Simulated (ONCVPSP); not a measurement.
## Plane-wave convergence, ONCV potential for lutetium

| Quantity | Value |
| --- | --- |
| Element | lutetium (Lu) |
| Generator | ONCVPSP 4.0.1 |
| Type | optimised norm-conserving Vanderbilt (ONCV) |
| Functional | LDA (Perdew-Wang 92) |
| Relativity | scalar-relativistic |
| Frozen core | [Kr] 4d10 4f14 |
| Valence charge | 11 |
| Reference configuration | 5s2 5p6 5d1 6s1 (charge +1) |
| Partial waves | 5s+6s: rc 1.75 bohr, ncon 4, nbas 7, qcut 9 1/bohr, 2 projectors; 5p: rc 1.90 bohr, ncon 4, nbas 7, qcut 7.8 1/bohr, 1 projector; 5d: rc 2.65 bohr, ncon 4, nbas 9, qcut 7.1 1/bohr, 2 projectors, debl 1.9 Ha |
| Local potential | polynomial inside 1.10 bohr (lpopt 5, dvloc0 0 Ha) |
| Core correction | polynomial model core, fcfact 0.65 |

**Question.** For each optimised wave give the share of its norm inside rc, the residual kinetic energy above qcut (Ha) and the cutoffs (Ha) for errors of 10, 1, 0.1 and 0.01 mHa per electron.

**Answer.**

```json
{"wave": "5s", "norm inside rc": "0.918", "residual KE": "6.6e-08", "10 mHa": "18.9", "1 mHa": "24.4", "0.1 mHa": "29.1", "0.01 mHa": "33.0"}
{"wave": "6s", "norm inside rc": "0.055", "residual KE": "1.3e-08", "10 mHa": "14.7", "1 mHa": "21.3", "0.1 mHa": "26.6", "0.01 mHa": "31.2"}
{"wave": "5p", "norm inside rc": "0.854", "residual KE": "1.4e-07", "10 mHa": "7.1", "1 mHa": "16.6", "0.1 mHa": "21.4", "0.01 mHa": "25.0"}
{"wave": "5d", "norm inside rc": "0.637", "residual KE": "5.4e-10", "10 mHa": "8.2", "1 mHa": "11.5", "0.1 mHa": "14.6", "0.01 mHa": "17.2"}
{"wave": "d projector 2", "norm inside rc": "0.236", "residual KE": "8.5e-09", "10 mHa": "9.9", "1 mHa": "13.0", "0.1 mHa": "16.2", "0.01 mHa": "19.3"}
```

The occupied waves need 24 Ha and 29 Ha for 1 and 0.1 mHa. Note: no bound ghost flagged; GHOST(+) flagged for s at 26.0 eV.

Time and hardware: the ONCVPSP run behind this took 3.5 s (wall time) on one thread (processor not recorded).
